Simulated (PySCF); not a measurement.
C7H5FO (charge -1 and doublet state).
Z-matrix (Å and degrees, GFN2-xTB geometry), rows numbered from 1:
```
O 
C   1  1.2562
C   2  1.4092  1  126.74
C   3  1.4312  2  122.25  1    -0.02
C   4  1.3652  3  122.20  2  -179.93
C   5  1.4013  4  121.26  3    -0.06
C   6  1.4016  5  118.46  4     0.01
C   7  1.3640  6  119.88  5     0.00
F   8  1.3813  3  118.84  2    -0.05
H   2  1.1119  1  118.49  3  -179.96
H   4  1.0805  3  116.43  2     0.03
H   5  1.0857  4  119.88  3   179.95
H   6  1.0815  5  121.16  4  -179.94
H   7  1.0834  6  120.58  5  -179.97
```

The hyperfine couplings belong to this conformer and change with its torsions.

Identity: `[O-][CH]c1ccccc1F` [radical] (charge -1).

Computed with UKS B3LYP, pcH-1 on C F H O, non-relativistic, mean-field spin-orbit, GIAO in PySCF 2.14.0. Whether the extra electron is bound in the gas phase wasn't checked; a finite basis holds it in any case. Couplings are sensitive to structure, and on GFN2-xTB geometries they can be far from those on DFT ones, by a factor of two or more for some ions and for spin on atoms past the first row. Stability of the SCF solution: not tested.

**Question.** The isotropic 13C couplings are +28.1, -20.9, -15.0, +14.3, -8.4, +7.4, +3.3 MHz. Assign them to C2; C3; C4; C5; C6; C7; C8.

**Answer.** 
```csv
site,a_iso (MHz),ρ(0) (bohr⁻³),position,distance from C6 (Å),spin population,largest |T| (MHz)
C2,+3.3,+0.0030,1 bond from O1,4.26,+0.19,33.9
C3,-8.4,-0.0075,1 bond from C4,2.86,+0.10,18.8
C4,+14.3,+0.0127,a main spin site,2.41,+0.22,32.9
C5,-20.9,-0.0186,1 bond from C4,1.40,-0.10,10.9
C6,+28.1,+0.0250,largest spin population,0.00,+0.34,53.1
C7,-15.0,-0.0134,1 bond from C6,1.40,-0.04,2.4
C8,+7.4,+0.0065,2 bonds from C6,2.39,+0.10,21.3
```

**Question.** The isotropic 1H couplings are -22.5, -17.4, -14.5, +4.1, +0.8 MHz. Assign them to H10; H11; H12; H13; H14.

**Answer.** 
```json
{"site": "H10", "a_iso (MHz)": "-17.4", "ρ(0) (bohr⁻³)": "-0.0039", "position": "2 bonds from O1, on C2 of spin population +0.19", "distance from C6 (Å)": "4.84", "bound to": "C2", "spin population there": "+0.19", "largest |T| (MHz)": "11.0"}
{"site": "H11", "a_iso (MHz)": "-14.5", "ρ(0) (bohr⁻³)": "-0.0033", "position": "1 bond from C4", "distance from C6 (Å)": "3.40", "bound to": "C4", "spin population there": "+0.22", "largest |T| (MHz)": "7.3"}
{"site": "H12", "a_iso (MHz)": "+4.1", "ρ(0) (bohr⁻³)": "+0.0009", "position": "2 bonds from C4, on C5 of spin population -0.10", "distance from C6 (Å)": "2.15", "bound to": "C5", "spin population there": "-0.10", "largest |T| (MHz)": "2.6"}
{"site": "H13", "a_iso (MHz)": "-22.5", "ρ(0) (bohr⁻³)": "-0.0050", "position": "1 bond from C6", "distance from C6 (Å)": "1.08", "bound to": "C6", "spin population there": "+0.34", "largest |T| (MHz)": "13.9"}
{"site": "H14", "a_iso (MHz)": "+0.8", "ρ(0) (bohr⁻³)": "+0.0002", "position": "2 bonds from C6", "distance from C6 (Å)": "2.16", "bound to": "C7", "spin population there": "-0.04", "largest |T| (MHz)": "2.1"}
```

ρ(0) is the spin density at the nucleus and T the dipolar tensor. The Mulliken spin populations are largest on C6 (+0.34), O1 (+0.24), C4 (+0.22) and C2 (+0.19). Four atoms exceed +0.15. Main spin sites, with 60 % or more of the largest population: O1, C4, C6; positions count bonds from the nearest.

Examples of negative spin density at the nucleus (bohr⁻³): C5 (-0.0186), C7 (-0.0134) and C3 (-0.0075).

C2, the radical centre as drawn in `[O-][CH]c1ccccc1F`, holds a spin population of +0.19 out of 1.

The PySCF run behind this (14 atoms in its input) took 84 s on one thread of Arm Neoverse V2, with a peak memory of 1 GiB. The host was shared with other jobs, which can slow a run.
